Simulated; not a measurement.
Cm, configuration [Rn] 5f5.5 6d2.5 7s2 (fractional occupations, a model configuration). All-electron calculation, scalar-relativistic Kohn-Sham, r2SCAN, spin-polarised, spherical densities, finite nucleus; open shells are filled with parallel spins first (spin-orbit coupling, left out, can overturn this in heavy ions); meta-GGA in the generalised Kohn-Sham scheme; Fermi nuclear charge, rms radius 5.8153 fm. Program: a radial shooting solver on a logarithmic mesh with Libxc functionals.

Normalised radial functions P(r) = r R(r), r in bohr:

| r | 6s down | 7s up |
|---|---|---|
| 0.000616 | 0.0580 | 0.0205 |
| 0.0008483 | 0.0711 | 0.0251 |
| 0.001168 | 0.0859 | 0.0304 |
| 0.001609 | 0.1022 | 0.0361 |
| 0.002216 | 0.1186 | 0.0419 |
| 0.003076 | 0.1333 | 0.0471 |
| 0.004236 | 0.1414 | 0.0500 |
| 0.005833 | 0.1374 | 0.0486 |
| 0.008033 | 0.1135 | 0.0401 |
| 0.01106 | 0.0619 | 0.0219 |
| 0.01523 | -0.0198 | -0.0070 |
| 0.02098 | -0.1193 | -0.0422 |
| 0.02889 | -0.1982 | -0.0700 |
| 0.03979 | -0.1926 | -0.0680 |
| 0.05479 | -0.0511 | -0.0179 |
| 0.07546 | 0.1795 | 0.0636 |
| 0.1047 | 0.2925 | 0.1032 |
| 0.1442 | 0.0654 | 0.0223 |
| 0.1986 | -0.3302 | -0.1172 |
| 0.2736 | -0.3213 | -0.1109 |
| 0.3767 | 0.2531 | 0.0942 |
| 0.5188 | 0.5843 | 0.1997 |
| 0.7145 | 0.0039 | -0.0274 |
| 0.9839 | -0.8427 | -0.2966 |
| 1.355 | -1.0169 | -0.1846 |
| 1.866 | -0.5960 | 0.2426 |
| 2.59 | -0.1818 | 0.5812 |
| 3.567 | -0.0293 | 0.5829 |
| 4.912 | -0.0025 | 0.3568 |
| 6.765 | -0.0001 | 0.1328 |
| 9.316 | 0.0000 | 0.0276 |
| 12.83 | 0.0000 | 0.0029 |

6s down: eigenvalue -59.271 eV, 5 radial nodes at r = 0.0142, 0.0591, 0.152, 0.333, 0.715 bohr, <r> = 1.34 bohr, 90 % of the charge inside 1.90 bohr. 7s up: eigenvalue -5.794 eV, 6 radial nodes at r = 0.0142, 0.0590, 0.152, 0.331, 0.696, 1.57 bohr, <r> = 3.50 bohr, 90 % of the charge inside 5.09 bohr.

Run time: the run behind this took 0.32 s of wall time on one thread (processor not recorded).
